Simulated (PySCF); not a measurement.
# How methods differ on the ionisation energy of Lr⁸⁷⁺

Lr⁸⁷⁺ [Ne] 3s2 3p4 (3P) → Lr⁸⁸⁺ [Ne] 3s2 3p3 (4S), as a difference of total energies. All numbers are calculated (PySCF 2.14, the spin-free X2C one-electron Hamiltonian (Gaussian nucleus), in an even-tempered Gaussian basis (16 s from 33 bohr⁻², ratio 2.5; 13 p from 43 bohr⁻², ratio 2.5; 4 d from 170 bohr⁻², ratio 2.7; 4 f from 250 bohr⁻², ratio 2.7)). Correlated levels: outer shells: 1s2 frozen; virtual orbitals above 40 to 60 times the deepest correlated orbital energy dropped. The calculations carry no spin-orbit coupling.

| method | ionisation energy (eV) |
| --- | --- |
| UHF | 13596.9 |
| MP2 (outer shells) | 13598.4 |
| SCS-MP2 (outer shells) | 13598.4 |
| CCSD (outer shells) | 13598.4 |
| CCSD(T) (outer shells) | 13598.4 |

Spin-orbit coupling is strong in these open shells (close to jj coupling). The scalar numbers leave it out and a first-order estimate fails, so it can dominate the gap to the real levels.

The ground level that NIST lists for one species does not belong to the high-spin term computed here, so part of any gap is the choice of state.

Breit and QED terms and the two-electron picture change are absent.

For comparison: 13090 ± 250 eV (theoretical estimate listed by NIST; NIST Atomic Spectra Database, ionization energies).
